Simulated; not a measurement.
All-electron atom: the germanium ion Ge2+ in [Ar] 3d10 4d2 (not the ground configuration).

Calculated with a radial shooting solver on a logarithmic mesh with Libxc functionals: scalar-relativistic Kohn-Sham, revPBE, spin-polarised, spherical densities, point nucleus; open shells are filled with parallel spins first.

Energy parts (Ry):
part                        energy
total                  -4193.21869
kinetic                 4269.30356
electron-nucleus      -10042.78165
Hartree                 1738.12346
exchange-correlation    -157.86406

Orbitals (lengths in bohr, moments of r in powers of bohr; <r^-3> diverges for s and p1/2; r(90%) holds 90 % of the orbital's charge):
orbital	occ.	eigenvalue (Ry)	<r^-3>	<r^2>	r(90%)
1s up	1	-807.9500	-	0.002972	0.0840
1s down	1	-807.9500	-	0.002972	0.0840
2s up	1	-103.0215	-	0.05201	0.325
2s down	1	-103.0159	-	0.05201	0.325
2p up	3	-90.28963	994.7	0.04135	0.300
2p down	3	-90.28545	994.7	0.04134	0.300
3s up	1	-14.59004	-	0.4489	0.933
3s down	1	-14.58365	-	0.4488	0.933
3p up	3	-10.69815	134.4	0.4909	0.993
3p down	3	-10.69144	134.4	0.4907	0.992
3d up	5	-4.32786	14.38	0.6579	1.21
3d down	5	-4.31874	14.39	0.6556	1.21
4s up	0	-2.59830	-	4.025	2.78
4s down	0	-2.54828	-	3.829	2.69
4p up	0	-1.86019	11.12	5.650	3.31
4p down	0	-1.77719	12.35	5.143	3.13
4d up	2	-0.95626	0.7612	11.87	4.77
4f up	0	-0.43566	0.01777	31.26	7.83

The highest occupied level is 4d up at -13.011 eV. The configuration is held as typed, so some empty levels lie below it. The density falls to 0.001 e/bohr^3 at r = 4.61 bohr. Spin moment in Bohr magnetons: 2.

Cost: the calculation behind this needed 0.18 s on one thread (processor not recorded).
